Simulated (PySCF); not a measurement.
C2H6BFO2, SMILES COB(O)CF. Heavy atoms are numbered as in [CH3:1][O:2][B:3]([OH:4])[CH2:5][F:6]. Hydrogens are named by the atom that carries them.

Coordinates come from a PBE-D3(BJ)/def2-SVP optimisation. The structure was generated by enumeration, and PubChem lists no compound with its InChIKey, so it may never have been made. The values are those of a single conformer.

Calculation: PBE/def2-TZVP (PySCF).

ESP charges are fitted to the potential on shells at 1.4 to 2.0 van der Waals radii. Atomic charges (e), one atom of each kind:

| atom | Löwdin | meta-Löwdin | IAO | ESP fit | Mulliken |
|---|---|---|---|---|---|
| C1 (CH3) | -0.31 | -0.14 | -0.22 | -0.14 | -0.20 |
| O2 | 0.35 | -0.35 | -0.37 | -0.38 | -0.25 |
| B3 | -0.92 | 0.39 | 0.46 | 0.64 | 0.15 |
| O4 (OH) | 0.20 | -0.50 | -0.54 | -0.59 | -0.37 |
| C5 (CH2) | -0.26 | -0.06 | -0.14 | -0.33 | -0.03 |
| F6 | 0.07 | -0.32 | -0.32 | -0.18 | -0.24 |
| H on C1 | 0.11 | 0.12 | 0.15 | 0.11 | 0.13 |
| H on O4 | 0.22 | 0.36 | 0.37 | 0.38 | 0.33 |
| H on C5 | 0.15 | 0.13 | 0.16 | 0.15 | 0.12 |

Computed Mayer and Wiberg (Löwdin basis) orders of the bonds:
```tsv
bond	Mayer	Wiberg
C1–O2	0.92	1.40
O2–B3	1.31	1.86
B3–O4	1.37	1.99
B3–C5	1.04	1.19
C5–F6	0.94	1.57
```
